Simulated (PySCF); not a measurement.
**How methods differ on the excitation energy of Rn²⁺**

Rn²⁺ [Xe] 4f14 5d10 6s2 6p4 (3P) → Rn²⁺ [Xe] 4f14 5d10 6s2 6p3 7s1 (5S), as a difference of total energies. Computed with PySCF 2.14 in aug-cc-pVTZ-PP with ECP60MDF, with scalar relativity through the core potential. Correlated levels: valence: 5s2 5p6 5d10 frozen. The calculations carry no spin-orbit coupling.

| method | excitation energy (eV) |
| --- | --- |
| UHF | 12.166 |
| LDA | 12.625 |
| PBE | 12.435 |
| PBE0 | 12.600 |
| r2SCAN | 12.886 |
| r2SCANh | 12.885 |
| BP86 | 12.584 |
| M06 | 12.738 |
| HSE06 | 12.599 |
| MP2 (valence) | 12.337 |
| SCS-MP2 (valence) | 12.569 |

**Question.** How much does correlation contribute at MP2 (valence)?

**Answer.** 12.337 − (12.166) = 0.171 eV, measured against UHF.

Spin-orbit coupling is strong in these open shells (close to jj coupling). The scalar numbers leave it out and a first-order estimate fails, so it can dominate the gap to the real levels.

The promoted electron is Rydberg-like, and one or two diffuse shells describe it only roughly, which tends to raise the upper state.
